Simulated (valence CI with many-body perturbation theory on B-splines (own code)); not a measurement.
**Level structure of Rn LXXXI**

Calculated by relativistic CI+MBPT: four valence electrons over a frozen Dirac-Fock core [He], a basis of 11 s, 11 p, 10 d, 8 f, 5 g, 2 h functions for each j, with the one-electron correlation potential Σ1, the two-electron term Σ2, the three-electron term Σ3, Breit, model QED; selected CI, second order for the rest, scaled by the run's own slope (own B-spline code, finite nucleus).

The last digits are not significant, and no measured levels were compared; by estimate large intervals hold to a few tenths of a per cent, small ones and those within an open d or f shell to about a per cent. Among the levels kept, up to 1100 cm⁻¹ of a level comes from second order outside the variational space, and about a tenth of that is noise between levels of different J, which matters for small intervals.

Levels 91 to 135 of 181, with energies above the lowest level, (2s^2 2p1/2^2) J=0. "Leading %" is the weight of the configuration and term that name the level; weights of strongly mixed levels are sums over their largest components and can fall short. In the jj column 3d3/2^4 stands for four electrons in 3d with j = 3/2. Lifetimes count E1, E2, E3, M1 and M2 decay at the calculated energies, and are blank where another channel may lead or the interval is too uncertain; long ones can be off by a factor of two.

| No. | Configuration | Term | J | E (× 10³ cm⁻¹) | Leading % | Lifetime | g | Second component | Leading jj |
| --- | --- | --- | --- | --- | --- | --- | --- | --- | --- |
| 91 | 2s 2p2 3p | 3D° | 3 | 155470 | 47 | 2.01 fs | 1.158 | 33 % 2s 2p2 3p 3F° | 2s 2p1/2 2p3/2 3p3/2 (98 %) |
| 92 | 2s 2p2 3d | 3D | 3 | 155530 | 33 | 308 as | 1.213 | 28 % 2s 2p2 3d 3F | 2s 2p1/2 2p3/2 3d3/2 (99 %) |
| 93 | 2s 2p2 3d | 3D | 2 | 155610 | 35 | 269 as | 1.284 | 18 % 2s 2p2 3d 5P | 2s 2p1/2 2p3/2 3d3/2 (100 %) |
| 94 | 2s 2p2 3p | 3P° | 0 | 155610 | 79 | 12.3 fs |  | 20 % 2s 2p2 3p 1S° | 2s 2p1/2 2p3/2 3p3/2 (100 %) |
| 95 | 2s 2p2 3p | 1D° | 2 | 155640 | 43 | 2.28 fs | 1.083 | 21 % 2s 2p2 3p 3D° | 2s 2p1/2 2p3/2 3p3/2 (99 %) |
| 96 | 2s 2p2 3p | 3S° | 1 | 155660 | 33 | 2.05 fs | 1.368 | 25 % 2s 2p2 3p 3D° | 2s 2p1/2 2p3/2 3p3/2 (99 %) |
| 97 | 2s 2p2 3d | 3P | 1 | 155700 | 34 | 257 as | 1.704 | 29 % 2s 2p2 3d 5P | 2s 2p1/2 2p3/2 3d3/2 (100 %) |
| 98 | 2s 2p2 3p | 3P° | 1 | 155720 | 49 | 7.30 fs | 1.169 | 27 % 2s 2p2 3p 1P° | 2s 2p1/2 2p3/2 3p3/2 (98 %) |
| 99 | 2s 2p2 3d | 3F | 2 | 156160 | 69 | 2.18 fs | 0.830 | 9 % 2s 2p2 3d 3P | 2s 2p1/2 2p3/2 3d3/2 (98 %) |
| 100 | 2s 2p2 3d | 3G | 3 | 156190 | 48 | 3.59 fs | 0.875 | 25 % 2s 2p2 3d 1F | 2s 2p1/2 2p3/2 3d3/2 (100 %) |
| 101 | 2s 2p2 3d | 3D | 1 | 156240 | 37 | 998 as | 0.667 | 24 % 2s 2p2 3d 1P | 2s 2p1/2 2p3/2 3d3/2 (98 %) |
| 102 | 2s 2p2 3d | 3F | 2 | 156410 | 31 | 257 as | 0.968 | 20 % 2s 2p2 3d 1D | 2s 2p1/2 2p3/2 3d3/2 (99 %) |
| 103 | 2s 2p2 3d | 3D | 1 | 156410 | 50 | 265 as | 0.896 | 20 % 2s 2p2 3d 3P | 2s 2p1/2 2p3/2 3d3/2 (98 %) |
| 104 | 2s 2p2 3d | 3P | 0 | 156500 | 79 | 219 as |  | 21 % 2s 2p2 3d 1S | 2s 2p1/2 2p3/2 3d3/2 (99 %) |
| 105 | 2s 2p2 3d | 5D | 4 | 156710 | 44 | 13.8 fs | 1.356 | 37 % 2s 2p2 3d 5F | 2s 2p1/2 2p3/2 3d5/2 (100 %) |
| 106 | 2s 2p2 3d | 3P | 2 | 156970 | 29 | 403 as | 1.306 | 22 % 2s 2p2 3d 3F | 2s 2p1/2 2p3/2 3d5/2 (99 %) |
| 107 | 2s 2p2 3d | 3F | 3 | 157000 | 40 | 255 as | 1.296 | 33 % 2s 2p2 3d 5P | 2s 2p1/2 2p3/2 3d5/2 (99 %) |
| 108 | 2s 2p2 3d | 3G | 5 | 157050 | 64 | 1.93 ps | 1.232 | 36 % 2s 2p2 3d 5F | 2s 2p1/2 2p3/2 3d5/2 (100 %) |
| 109 | 2s 2p2 3d | 3D | 1 | 157180 | 47 | 350 as | 1.034 | 21 % 2s 2p2 3d 3P | 2s 2p1/2 2p3/2 3d5/2 (98 %) |
| 110 | 2s 2p2 3d | 3D | 3 | 157300 | 58 | 360 as | 1.238 | 19 % 2s 2p2 3d 1F | 2s 2p1/2 2p3/2 3d5/2 (99 %) |
| 111 | 2s 2p2 3d | 3F | 4 | 157330 | 60 | 275 as | 1.195 | 20 % 2s 2p2 3d 1G | 2s 2p1/2 2p3/2 3d5/2 (99 %) |
| 112 | 2s 2p2 3d | 1D | 2 | 157380 | 37 | 395 as | 1.135 | 20 % 2s 2p2 3d 3P | 2s 2p1/2 2p3/2 3d5/2 (98 %) |
| 113 | 2s 2p2 3d | 1P | 1 | 157510 | 42 | 350 as | 0.973 | 31 % 2s 2p2 3d 3D | 2s 2p1/2 2p3/2 3d5/2 (97 %) |
| 114 | 2s 2p2 3d | 3P | 0 | 157590 | 54 | 325 as |  | 42 % 2s 2p2 3d 1S | 2s 2p1/2 2p3/2 3d5/2 (98 %) |
| 115 | 2s 2p2 3d | 3D | 3 | 157890 | 41 | 1.29 fs | 1.230 | 25 % 2s 2p2 3d 3F | 2s 2p1/2 2p3/2 3d5/2 (96 %) |
| 116 | 2s 2p2 3d | 3F | 4 | 157950 | 47 | 950 as | 1.103 | 30 % 2s 2p2 3d 3G | 2s 2p1/2 2p3/2 3d5/2 (100 %) |
| 117 | 2s 2p2 3d | 3P | 2 | 158080 | 51 | 239 as | 1.221 | 17 % 2s 2p2 3d 3D | 2s 2p1/2 2p3/2 3d5/2 (98 %) |
| 118 | 2s 2p2 3d | 1F | 3 | 158090 | 43 | 245 as | 1.062 | 33 % 2s 2p2 3d 3F | 2s 2p1/2 2p3/2 3d5/2 (99 %) |
| 119 | 2s 2p2 3d | 3P | 1 | 158100 | 43 | 353 as | 1.414 | 25 % 2s 2p2 3d 3S | 2s 2p1/2 2p3/2 3d5/2 (99 %) |
| 120 | 2s 2p2 3d | 3D | 2 | 158130 | 42 | 342 as | 1.104 | 27 % 2s 2p2 3d 1D | 2s 2p1/2 2p3/2 3d5/2 (100 %) |
| 121 | 2p3 3p | 3D | 3 | 158470 | 48 | 1.40 fs | 1.297 | 22 % 2p3 3p 5P | 2p1/2^2 2p3/2 3p3/2 (94 %) |
| 122 | 2p3 3p | 3P | 1 | 158470 | 33 | 1.29 fs | 1.305 | 26 % 2p3 3p 1P | 2p1/2^2 2p3/2 3p3/2 (96 %) |
| 123 | 2p3 3p | 3P | 2 | 158760 | 44 | 1.21 fs | 1.295 | 16 % 2p3 3p 1D | 2p1/2^2 2p3/2 3p3/2 (96 %) |
| 124 | 2p3 3p | 3P | 0 | 159020 | 67 | 1.39 fs |  | 31 % 2p3 3p 1S | 2p1/2^2 2p3/2 3p3/2 (98 %) |
| 125 | 2p3 3d | 3D° | 2 | 159190 | 33 | 2.48 fs | 1.023 | 19 % 2p3 3d 3F° | 2p1/2^2 2p3/2 3d3/2 (99 %) |
| 126 | 2p3 3d | 3F° | 3 | 159260 | 27 | 5.23 fs | 1.045 | 22 % 2p3 3d 3G° | 2p1/2^2 2p3/2 3d3/2 (98 %) |
| 127 | 2p3 3d | 3D° | 1 | 159300 | 36 | 1.11 fs | 1.049 | 27 % 2p3 3d 3P° | 2p1/2^2 2p3/2 3d3/2 (99 %) |
| 128 | 2p3 3d | 3P° | 0 | 159360 | 65 | 9.91 fs |  | 23 % 2p3 3d 5D° | 2p1/2^2 2p3/2 3d3/2 (99 %) |
| 129 | 2p3 3d | 3F° | 4 | 160880 | 52 | 15.1 fs | 1.222 | 23 % 2p3 3d 5D° | 2p1/2^2 2p3/2 3d5/2 (99 %) |
| 130 | 2p3 3d | 3D° | 2 | 161000 | 33 | 476 as | 1.203 | 21 % 2p3 3d 1D° | 2p1/2^2 2p3/2 3d5/2 (99 %) |
| 131 | 2p3 3d | 3D° | 3 | 161150 | 48 | 216 as | 1.201 | 15 % 2p3 3d 1F° | 2p1/2^2 2p3/2 3d5/2 (98 %) |
| 132 | 2p3 3d | 3D° | 1 | 161290 | 30 | 318 as | 1.085 | 29 % 2p3 3d 1P° | 2p1/2^2 2p3/2 3d5/2 (99 %) |
| 133 | 2s2 2p 4s | 3P° | 0 | 162180 | 100 | 2.96 fs |  |  | 2s^2 2p1/2 4s (100 %) |
| 134 | 2s2 2p 4s | 3P° | 1 | 162190 | 67 | 2.61 fs | 1.291 | 33 % 2s2 2p 4s 1P° | 2s^2 2p1/2 4s (100 %) |
| 135 | 2s2 2p 4p | 3D | 1 | 162550 | 74 | 4.62 fs | 0.622 | 22 % 2s2 2p 4p 1P | 2s^2 2p1/2 4p1/2 (100 %) |

The run behind this took 1.8 min of wall time on one thread of Arm Neoverse V1. The host was shared with other jobs.
